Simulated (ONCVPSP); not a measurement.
## Plane-wave convergence, ONCV potential for Pu (Z = 94)

- Element: plutonium (Pu)
- Generator: ONCVPSP 4.0.1
- Type: optimised norm-conserving Vanderbilt (ONCV)
- Functional: PBEsol
- Relativity: scalar-relativistic
- Frozen core: [Xe] 4f14 5d10
- Valence charge: 16
- Reference configuration: 5f6 6s2 6p6 7s2
- Partial waves: 6s+7s: rc 2.50 bohr, ncon 4, nbas 7, qcut 4.8 1/bohr, 2 projectors; 6p: rc 2.05 bohr, ncon 5, nbas 9, qcut 3.2 1/bohr, 2 projectors, debl 1.2 Ha; d scattering state at 0.31 Ha: rc 2.15 bohr, ncon 4, nbas 7, qcut 5 1/bohr, 1 projector; 5f: rc 1.60 bohr, ncon 4, nbas 9, qcut 9.2 1/bohr, 2 projectors, debl 3.5 Ha
- Local potential: polynomial inside 1.50 bohr (lpopt 4, dvloc0 3 Ha)
- Core correction: Teter function, fcfact 5.5, rcfact 1.05

In the d channel the program set the typed energies aside and used 0.050 Ha.

Question: For each optimised wave give the share of its norm inside rc, the residual kinetic energy above qcut (Ha) and the cutoffs (Ha) for errors of 10, 1, 0.1 and 0.01 mHa per electron.

Answer:

| wave | norm inside rc | residual KE | 10 mHa | 1 mHa | 0.1 mHa | 0.01 mHa |
| --- | --- | --- | --- | --- | --- | --- |
| 6s | 0.979 | 4.1e-06 | 4.7 | 7.8 | 9.5 | 11.4 |
| 7s | 0.100 | 1.3e-05 | 2.6 | 7.6 | 9.8 | 12.2 |
| 6p | 0.719 | 1.3e-02 | 7.1 | 51.1 | 61.7 | 68.2 |
| p projector 2 | 0.127 | 6.4e-03 | 4.1 | 16.3 | 45.9 | 75.1 |
| d projector 1 | 0.366 | 3.7e-05 | 3.8 | 5.6 | 11.1 | 20.0 |
| 5f | 0.693 | 1.3e-04 | 32.5 | 37.8 | 44.9 | 132.6 |
| f projector 2 | 0.122 | 7.3e-04 | 35.0 | 41.9 | 88.4 | 164.2 |

The occupied waves need 51 Ha and 62 Ha for 1 and 0.1 mHa. 1 of 4 tests not solved or not reliable.

Time and hardware: the ONCVPSP run behind this took 5.7 s of wall time on one thread (processor not recorded).
